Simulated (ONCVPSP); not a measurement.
## How hard is this H (Z = 1) ONCV potential?

```json
{"Element": "hydrogen (H)", "Generator": "ONCVPSP 4.0.1", "Type": "optimised norm-conserving Vanderbilt (ONCV)", "Functional": "PBE", "Relativity": "fully relativistic", "Frozen core": "none", "Valence charge": "1", "Reference configuration": "1s0.5 (charge +0.5)", "Partial waves": "1s: rc 0.85 bohr, ncon 4, nbas 8, qcut 7.7 1/bohr, 2 projectors, debl 2 Ha; p scattering state at 0.45 Ha: rc 0.80 bohr, ncon 4, nbas 7, qcut 11 1/bohr, local", "Local potential": "the p channel", "Core correction": "none"}
```

Open shells are filled in proportion to 2j + 1.

Question: For each optimised wave give the share of its norm inside rc, the residual kinetic energy above qcut (Ha) and the cutoffs (Ha) for errors of 10, 1, 0.1 and 0.01 mHa per electron.

Answer:

| wave | norm inside rc | residual KE | 10 mHa | 1 mHa | 0.1 mHa | 0.01 mHa |
| --- | --- | --- | --- | --- | --- | --- |
| 1s | 0.271 | 2.2e-04 | 10.9 | 22.2 | 45.6 | 213.3 |
| s projector 2 | 0.080 | 1.9e-04 | 10.4 | 21.9 | 32.7 | 74.4 |
| p projector 1 j=3/2 | 0.023 | 2.1e-07 | 3.4 | 7.2 | 17.7 | 33.3 |
| p projector 1 j=1/2 | 0.023 | 2.1e-07 | 3.4 | 7.2 | 17.7 | 33.3 |

The occupied waves need 22 Ha and 46 Ha for 1 and 0.1 mHa.

Cost: the ONCVPSP run behind this took 2.1 s of wall time on one thread (processor not recorded).
